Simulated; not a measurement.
Reactions of `NC[SiH](N)N`.

Calculated with an electronic-structure code (gas phase, PBE0-D4/def2-TZVP geometries, no zero-point term in ΔE). CCSD(T)/CBS adds triple-zeta CCSD(T) − MP2 to the extrapolated MP2 energy (def2 sets, frozen cores). This one scheme is used for every species, atoms too. DFT in def2-TZVPP. Open shells (•) are unrestricted, without spin–orbit coupling. Spin–orbit coupling would lower the free atoms: a little for C, Si. Bonds to Mg are less sure, by a few kJ/mol each and by 10 to 20 or more in all where they break to atoms, as the def2 sets lack core-valence functions. Each species was taken in one conformer, which may not be the lowest.

| reaction | PBE0-D4 (kJ/mol) | MP2/CBS(def2) (kJ/mol) | PBE-D4 (kJ/mol) | CCSD(T)/CBS(def2) (kJ/mol) |
| --- | --- | --- | --- | --- |
| `NC[SiH](N)N` + NH₃ → `N[SiH](N)N` + CH₃NH₂ | -76 | -82 | -71 | -80 |
| `NC[SiH](N)N` → `NCN[SiH2]N` | 43 | 47 | 43 | 45 |
| `NC[SiH](N)N` + `FC(F)(F)O[SiH3]` → `NC[SiH](N)F` + `NC(F)(F)O[SiH3]` | -104 | -116 | -104 | -112 |
| `NC[SiH](N)N` + `[CH3][Mg][OH]` → `NC[SiH](N)O` + `[CH3][Mg][NH2]` | 11 | 13 | 12 | 11 |
| `NC[SiH](N)N` + `O[SiH3]` → `N[SiH](N)O[SiH3]` + CH₃NH₂ | -143 | -152 | -134 | -151 |
| `NC[SiH](N)N` + HCl → `N[SiH](N)Cl` + CH₃NH₂ | -130 | -136 | -125 | -131 |
| `NC[SiH](N)N` + `CO[SiH](N)F` → `CO[SiH](N)N` + `NC[SiH](N)F` | -13 | -13 | -13 | -13 |
| `NC[SiH](N)N` → C• + 9 H• + 3 N• + Si• | 4938 | 4995 | 5033 | 4954 |
| `NC[SiH](N)N` + H₂ → `C[SiH](N)N` + NH₃ | -118 | -121 | -112 | -121 |
| `NC[SiH](N)N` → `[CH2]N`• + `N[SiH]N`• | 323 | 359 | 316 | 346 |

Largest T1 diagnostic: 0.016, for `[CH2]N`•.

Wall-clock times of runs on species here (2 to 14 atoms): PBE-D4/def2-TZVPP single point (21 runs), 0.1 to 14 s each on 2 to 4 threads, plus one NVIDIA H100 GPU for 2 of the runs; PBE0-D4/def2-TZVP vibrational analysis (16 runs), 0.15 s to 3.5 min each on 2 to 4 threads. They ran on various AMD EPYC, Arm Neoverse and Intel Xeon processors (where recorded). Some hosts and some GPUs were shared, so the times are rough. The program was a development build.
